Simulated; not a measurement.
Correlation energies from several functionals, in hartree. Species: Yb+ [Xe] 4f14 6s1; N4+ [He] 2s1; In3+ [Kr] 4d10; Li+ [He]; Ag37+ [Ne]. Method: non-relativistic Kohn-Sham, PBE, spin-polarised, spherical densities, point nucleus; computed with a radial shooting solver on a logarithmic mesh with Libxc functionals. Every spin shell is full or empty, so the densities are truly spherical. Functionals are evaluated on that one density, not self-consistently.

functional	Yb+	N4+	In3+	Li+	Ag37+
PW92	-7.0709	-0.21464	-4.5284	-0.13413	-1.2832
VWN5	-7.1007	-0.21566	-4.5485	-0.13477	-1.2874
PZ	-7.0740	-0.21383	-4.5263	-0.13351	-1.2879
PBE	-4.1043	-0.056983	-2.5213	-0.044146	-0.44295
LYP	-3.7084	-0.074537	-2.3859	-0.047682	-0.49020
OP (B88)	-3.6266	-0.078163	-2.3332	-0.060454	-0.51159
TPSS	-4.1023	-0.055198	-2.5231	-0.045239	-0.44694
r2SCAN	-4.1865	-0.056094	-2.5108	-0.040212	-0.43864
B95	-5.0918	-0.077260	-3.0798	-0.049905	-0.69908
Tao-Mo	-4.0067	-0.039802	-2.4362	-0.030653	-0.40805

Time and hardware: 5 timed runs behind this took 0.11 to 0.43 s of wall time each (median 0.14 s), on one thread (processor not recorded).
